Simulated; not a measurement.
Reactions of `[TeH][SiH]1CO1`.

Program: an electronic-structure code. Geometries: PBE0-D4/def2-TZVP. ΔE: electronic, gas phase. CCSD(T)/CBS is the MP2 limit (def2-TZVPP, def2-QZVPP) plus CCSD(T) − MP2 in def2-TZVPP, frozen cores. This one scheme is used for every species, atoms too. Functionals use def2-TZVPP. Open shells (•) are unrestricted, without spin–orbit coupling. Spin–orbit coupling would lower the free atoms: a little for C, O, Si; strongly for Te. def2 core potentials past Kr. For Br, I, Te outer-core shells are correlated without core-valence functions, so the limit isn't a true one: a few kJ/mol of doubt a bond, and 10 to 20 or more in all where bonds break to atoms. Scalar relativity is left out up to krypton. Each species was taken in one conformer, which may not be the lowest.

```
                                                reaction  ωB97X-V (kJ/mol)
            `[TeH][SiH]1CO1` + H₂S → `S[SiH]1CO1` + H₂Te                -3
`[TeH][SiH]1CO1` + `N[SiH3]` → `[SiH3]N[SiH]1CO1` + H₂Te               -20
                      `[TeH][SiH]1CO1` → `O=C[Te][SiH3]`                23
                      `[TeH][SiH]1CO1` → `O[SiH]1C[Te]1`              -136
           `[TeH][SiH]1CO1` + HBr → `Br[SiH]1CO1` + H₂Te               -35
           `[TeH][SiH]1CO1` → C• + 4 H• + O• + Si• + Te•              2658
            `[TeH][SiH]1CO1` + H–F → `F[SiH]1CO1` + H₂Te               -83
          `[TeH][SiH]1CO1` + `SS` → `SS[SiH]1CO1` + H₂Te                -4
             `[TeH][SiH]1CO1` + HI → `I[SiH]1CO1` + H₂Te               -24
```

Question: Give the CCSD(T)/CBS values in the same order. (Best estimate.)

Answer: The calculation gave: 4, -14, 20, -154, -30, 2660, -71, 0, -23 kJ/mol.

Largest T1 diagnostic: 0.016, for `O=C[Te][SiH3]`.

Wall-clock times of runs on species here (2 to 12 atoms): PBE0-D4/def2-TZVPP single point (16 runs), 0.15 to 4.3 s each; wB97X-V/def2-TZVPP single point (16 runs), 0.4 to 10 s each; CCSD(T)/def2-QZVPP single point (7 runs), 0.75 to 49 s each; MP2/def2-QZVPP single point (9 runs), 10 to 24 s each; PBE0-D4/def2-TZVP relaxation (16 runs), 0.6 to 49 s each; CCSD(T)/def2-TZVPP single point (16 runs), 0.25 s to 2.6 min each. They ran on 2 to 4 threads of various AMD EPYC and Arm Neoverse processors (where recorded). Some hosts were shared, and the program was a development build.
